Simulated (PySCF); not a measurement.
Telling isomers of C₆H₁₃N₃Si apart by NMR

PySCF 2.14 calculation with shieldings: GIAO PBE0/pcSseg-1 and structure optimised with GFN2-xTB; gas phase, non-relativistic, one conformer, rapidly exchanging positions averaged.

Shifts are taken against calculated references (same method and geometry level): TMS for ¹H and ¹³C. Where no couplings were computed, multiplicities follow the n + 1 count of equivalent neighbours, and m marks all less simple cases (inequivalent or close neighbours, rings, F or P nearby). Shifts are as computed. Against solution values, carbons near 30 ppm lie about +3 ppm off and those near 130 ppm about +5 ppm. Of 1211 compounds with measured shifts, 218 miss one by over three times the rms of a fit or turn the order of signals round; such compounds aren't used in these exercises. OH and NH positions are gas-phase values without hydrogen bonding to other molecules.

(1) Tabulate the signals of `Cc1n[nH]nc1[Si](C)(C)C`, `CC(C)(C)n1nncc1[SiH3]`, `Cn1cc([Si](C)(C)C)nn1` and their relative energies.

(2) What is the quickest way to tell Cc1n[nH]nc1[Si](C)(C)C from Cn1cc([Si](C)(C)C)nn1?

(3) What is the quickest way to tell Cc1n[nH]nc1[Si](C)(C)C from CC(C)(C)n1nncc1[SiH3]?

(4) What is the quickest way to tell CC(C)(C)n1nncc1[SiH3] from Cn1cc([Si](C)(C)C)nn1?

Results:

(1) 
| SMILES | carbon types | δC | δH | E rel. (kcal/mol) |
| --- | --- | --- | --- | --- |
| Cc1n[nH]nc1[Si](C)(C)C | 2×C 4×CH3 | 154.2, 147.4, 14.1, -1.1 | 10.82 (br s, 1H), 2.56 (s, 3H), 0.31 (s, 9H) | 0.0 |
| CC(C)(C)n1nncc1[SiH3] | 2×C 1×CH 3×CH3 | 150.8, 126.1, 58.1, 32.4 | 7.98 (s, 1H), 4.72 (s, 3H), 1.77 (s, 9H) | 34.9 |
| Cn1cc([Si](C)(C)C)nn1 | 1×C 1×CH 4×CH3 | 150.6, 135.5, 35.6, -0.3 | 7.60 (s, 1H), 4.22 (s, 3H), 0.31 (s, 9H) | 9.5 |

Energies are electronic energies at PBE0/pcSseg-1 on these geometries, without zero-point or thermal terms, each for the one conformer computed, which needn't be the lowest.

(2) Both give the same number of carbon signals, but DEPT or the intensities differ. The first has a methyl carbon on an aromatic ring (CH3) at 14.1 ppm, the second an aromatic CH next to a ring nitrogen at 135.5 ppm. Their most deshielded carbons lie at 154.2 and 150.6 ppm. In the proton spectra the most deshielded non-exchanging signals are 2.56 (s, 3H) and 7.60 (s, 1H).

(3) Both give the same number of carbon signals, but DEPT or the intensities differ. The first has a methyl carbon bonded to Si (CH3) at -1.1 ppm, the second an aromatic CH next to a ring nitrogen at 150.8 ppm. Their most deshielded carbons lie at 154.2 and 150.8 ppm. In the proton spectra the most deshielded non-exchanging signals are 2.56 (s, 3H) and 7.98 (s, 1H).

(4) Both give the same number of carbon signals, but DEPT or the intensities differ. The first has a fully substituted sp3 carbon bonded to N (C) at 58.1 ppm, the second a methyl carbon bonded to Si (CH3) at -0.3 ppm. Their most deshielded carbons lie at 150.8 and 150.6 ppm.

Cost: 3 timed runs behind this (PBE0/pcSseg-1 NMR shielding; inputs of 23 atoms) took 55 s to 4 min of wall time each, on one thread of Arm Neoverse V1 (where recorded). Some hosts were shared, so the times are rough.
